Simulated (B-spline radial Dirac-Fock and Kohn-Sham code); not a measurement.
**At³⁰⁺: scattering cross sections and density moments**

System: astatine as At³⁰⁺, [Kr] 4d10 4f9.

The run's input, task.json:

```json
{"items": [{
  "Z": 85,
  "q": 30,
  "cfg": [[1, 0, 2], [2, 0, 2], [2, 1, 6], [3, 0, 2], [3, 1, 6], [3, 2, 10], [4, 0, 2], [4, 1, 6], [4, 2, 10], [4, 3, 9]],
  "A": 210,
  "rrms": 5.5391,
  "do": ["scatter"],
  "s": [0.0, 0.09, 0.12, 0.14, 0.18, 0.22, 0.27, 0.33, 0.41, 0.5, 0.62, 0.77, 0.95, 1.17, 1.44, 1.78, 2.2, 2.71, 3.35, 4.13, 5.1, 6.3, 7.77],
  "pz": [0, 0.1, 0.2, 0.3, 0.4, 0.5, 0.6, 0.8, 1.0, 1.2, 1.4, 1.6, 1.8, 2.0, 2.5, 3.0, 4.0, 5.0, 7.0, 10.0, 15.0, 20.0, 30.0, 40.0, 60.0, 100.0],
  "hv_scatter": [1000, 2000, 17479.3, 20000, 50000, 100000, 200000, 1000000]
}]}
```

Command: `python xray_run.py task.json out`

Method: Dirac-Fock densities. Computed with a radial atomic solver.

```
Sum of ⟨r⟩                          : 13.49 bohr
Sum of ⟨r²⟩                         : 4.910 bohr²
Sum of ⟨1/r⟩                        : 648.93 per bohr
Langevin diamagnetic susceptibility : -3.89 × 10⁻⁶ cm³/mol
Lamb shielding (α²/3)Σ⟨1/r⟩         : 11520 ppm
```

Coherent scattering is the Thomson cross section weighted by f₀², without anomalous dispersion; incoherent scattering is Klein-Nishina weighted by S. The Lamb formula is the non-relativistic shielding expression. Electron correlation is left out. A dash stands where the photon energy is too low for the impulse approximation behind that column.

```
hν (keV)  coherent (b)  incoherent (b)  incoherent per electron (b)
       1          2004               –                            –
       2          1978               –                            –
 17.4793         860.0           8.363                        0.152
      20         739.6           9.588                        0.174
      50         223.7           17.87                        0.325
     100         74.58           20.76                        0.377
     200         22.30           19.80                        0.360
    1000         1.085           11.43                        0.208
```

Incoherent scattering overtakes coherent scattering between 200 and 1000 keV.
